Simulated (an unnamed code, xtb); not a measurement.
Relative energy of two isomers of C4H5BrF2

We compare a, `C=C(Br)CC(F)F`, a singlet, with b, `C/C=C(\F)[C@H](F)Br`, a singlet. Both are isolated molecules in the gas phase, relaxed with B3LYP-D3(BJ)/def2-SVP; the shapes shown needn't be the lowest conformers.

a (Å):

```xyz
12

C     0.3167    1.4080   -1.3754
C     0.3498    0.4906   -0.4102
C    -0.6788    0.3062    0.6650
C    -1.4821   -0.9778    0.5336
Br    1.8072   -0.7594   -0.3285
F    -2.1828   -0.9679   -0.6306
F    -2.3748   -1.0498    1.5574
H     1.0972    1.4870   -2.1335
H    -0.5198    2.1112   -1.4187
H    -0.2013    0.3026    1.6577
H    -1.3959    1.1416    0.6334
H    -0.8555   -1.8857    0.5518
```

b (Å):

```json
{"atom": "C", "x (Å)": "-1.7470", "y (Å)": "1.2298", "z (Å)": "0.8647"}
{"atom": "C", "x (Å)": "-0.8056", "y (Å)": "0.1764", "z (Å)": "1.3540"}
{"atom": "C", "x (Å)": "-0.3294", "y (Å)": "0.0997", "z (Å)": "2.5970"}
{"atom": "C", "x (Å)": "0.6160", "y (Å)": "-0.9331", "z (Å)": "3.1095"}
{"atom": "Br", "x (Å)": "-0.2844", "y (Å)": "-2.0820", "z (Å)": "4.4619"}
{"atom": "F", "x (Å)": "-0.6579", "y (Å)": "0.9873", "z (Å)": "3.5511"}
{"atom": "F", "x (Å)": "1.0832", "y (Å)": "-1.7118", "z (Å)": "2.1081"}
{"atom": "H", "x (Å)": "-1.9987", "y (Å)": "1.9469", "z (Å)": "1.6577"}
{"atom": "H", "x (Å)": "-2.6825", "y (Å)": "0.7740", "z (Å)": "0.4977"}
{"atom": "H", "x (Å)": "-1.3113", "y (Å)": "1.7839", "z (Å)": "0.0162"}
{"atom": "H", "x (Å)": "-0.4681", "y (Å)": "-0.5988", "z (Å)": "0.6625"}
{"atom": "H", "x (Å)": "1.4526", "y (Å)": "-0.4828", "z (Å)": "3.6631"}
```

Task: Estimate E(b) − E(a) at the level CCSD(T)/def2-SVP + ΔMP2/def2-TZVPP.

Result: Calculated at CCSD(T)/def2-SVP + ΔMP2/def2-TZVPP: E(b) − E(a) = +0.402 eV, so structure a lies lower.

The same difference at several levels:

```tsv
level	geometry	E(b) − E(a) (eV)	departure from the last row (eV)	job, with rough time for the two
GFN2-xTB	GFN2-xTB	+0.175	−0.227	optimisation
HF/STO-3G	GFN2-xTB	+0.051	−0.352	single point, 0.46 s
r2SCAN-D4/def2-SVP	GFN2-xTB	+0.310	−0.093	single point, 4.4 s
B3LYP-D3(BJ)/def2-SVP	B3LYP-D3(BJ)/def2-SVP	+0.263	−0.139	optimisation, 65 s
HF/def2-SVP	B3LYP-D3(BJ)/def2-SVP	+0.417	+0.015	part of the CCSD(T) run
MP2/def2-SVP	B3LYP-D3(BJ)/def2-SVP	+0.413	+0.010	part of the CCSD(T) run
CCSD(T)/def2-SVP	B3LYP-D3(BJ)/def2-SVP	+0.385	−0.018	single point
CCSD(T)/def2-SVP + ΔMP2/def2-TZVPP	B3LYP-D3(BJ)/def2-SVP	+0.402		single point, 1.8 min
```

As drawn, both hold the same kinds of bond in the same numbers. Structure a has 0 methyl groups, b 1.

None of the levels shown reverses the order. The largest departure from CCSD(T)/def2-SVP + ΔMP2/def2-TZVPP is that of HF/STO-3G, 0.352 eV. The last row adds to CCSD(T) the change of the MP2 difference between the two basis sets, here +0.018 eV.

With thermal terms from frequencies at re-optimised GFN2-xTB minima (ideal gas, soft modes damped towards free rotors, one conformer each, 298.15 K, 1 atm): on the last row, ΔE + ΔZPE = +0.389, ΔH = +0.404, ΔG = +0.377 eV.

The correlated steps freeze 15 core orbitals; the filled d shell of Br is correlated, in a basis made for valence electrons. Mirror images aren't counted in ΔG. Codes used: unnamed code, xtb 6.7.1; the last row on 4 threads of Arm Neoverse V1 on a shared host.
